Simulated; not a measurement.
Reactions of `[AlH2][O][SiH2][SiH3]`.

Computed with an electronic-structure code on PBE0-D4/def2-TZVP structures; ΔE is electronic, products minus reactants. CBS: MP2 limit from def2 TZ/QZ plus the TZ coupled-cluster correction, frozen cores. This one scheme is used for every species, atoms too. For atomizations the MP2-based limit and the directly extrapolated one differ by several kJ/mol either way, and by 10 to 25 for some Ge, Se and Sn compounds, so smaller differences from it don't rank the levels. DFT in def2-TZVPP. Open shells (•) are unrestricted, without spin–orbit coupling. Spin–orbit coupling would lower the free atoms: a little for Al, O, Si. Bonds to Br, Ga are less sure, by a few kJ/mol each and by 10 to 20 or more in all where they break to atoms, as the def2 sets lack core-valence functions. Scalar relativity is left out up to krypton. Each species was taken in one conformer, which may not be the lowest. Close contacts that the SMILES don't draw, and that count in the energies: Al···F 2.08 Å in `C=C(F)[SiH2][O][AlH2]`.

```csv
reaction,HF/CBS(def2) (kcal/mol),CCSD/CBS(def2) (kcal/mol),r2SCAN-D4 (kcal/mol),MP2/CBS(def2) (kcal/mol)
`[AlH2][O][SiH2][SiH3]` + `O[SiH2][GaH][OH]` → `O[SiH2][O][AlH2]` + `O[SiH2][GaH][SiH3]`,-17.5,-14.8,-12.9,-14.0
`[AlH2][O][SiH2][SiH3]` + `N[SiH2]O[SiH3]` → `[AlH2][NH][SiH2]O[SiH3]` + `O[SiH2][SiH3]`,17.5,14.3,13.6,13.8
`[AlH2][O][SiH2][SiH3]` + `OC[SiH]1[SiH2][SiH2]1` → `O[SiH]([SiH3])[O][AlH2]` + `C[SiH]1[SiH2][SiH2]1`,-53.5,-53.8,-53.6,-56.0
`[AlH2][O][SiH2][SiH3]` + `OBO` → `OBO[SiH2][SiH3]` + `[OH][AlH2]`,6.9,5.0,4.8,4.6
`[AlH2][O][SiH2][SiH3]` + `C=CF` → `C=C(F)[SiH2][O][AlH2]` + SiH₄,-4.4,-6.4,-6.4,-7.9
`[AlH2][O][SiH2][SiH3]` + `O[SiH](Br)O[SiH3]` → `O[SiH](Br)[O][AlH2]` + `[SiH3]O[SiH2][SiH3]`,-0.7,-0.6,-0.5,-0.5
`[AlH2][O][SiH2][SiH3]` + `COB(C)O` → `COB(C)O[SiH3]` + `[AlH2][O][SiH3]`,-28.7,-23.1,-20.4,-24.4
`[AlH2][O][SiH2][SiH3]` + H₂ → `[AlH2][O][SiH3]` + SiH₄,-13.9,-7.4,-4.5,-6.4
`[AlH2][O][SiH2][SiH3]` + `CO[SiH](N)O` → `CO[SiH](N)[SiH3]` + `O[SiH2][O][AlH2]`,3.1,1.7,1.6,0.9
`[AlH2][O][SiH2][SiH3]` → Al• + 7 H• + O• + 2 Si•,621.2,807.2,810.2,814.2
```

(1) Give the CCSD(T)/CBS values in the same order. (Best estimate.)

Largest T1 diagnostic: 0.018, for Al•.

## Answers

(1) The calculation gave: -14.0, 13.6, -53.7, 4.7, -7.1, -0.6, -22.4, -6.2, 1.4, 814.3 kcal/mol.

Wall times of runs on species here (2 to 15 atoms): PBE0-D4/def2-TZVPP single point (25 runs), 0.05 to 17 s each on 2 to 4 threads, plus one NVIDIA H100 GPU for 2 of the runs; r2SCAN-D4/def2-TZVPP single point (25 runs), 0.2 to 17 s each on 2 to 4 threads, plus one NVIDIA H100 GPU for 2 of the runs; CCSD(T)/def2-TZVPP single point (25 runs), 0.1 s to 6.3 min each on 2 to 4 threads, plus one NVIDIA H100 GPU for 4 of the runs; PBE0-D4/def2-TZVP vibrational analysis (18 runs), 0.15 s to 3.4 min each on 2 to 4 threads, plus one NVIDIA H100 GPU for one of the runs. They ran on various AMD EPYC, Arm Neoverse and Intel Xeon processors (where recorded). Some hosts and some GPUs were shared, so the times are rough. The program was a development build.
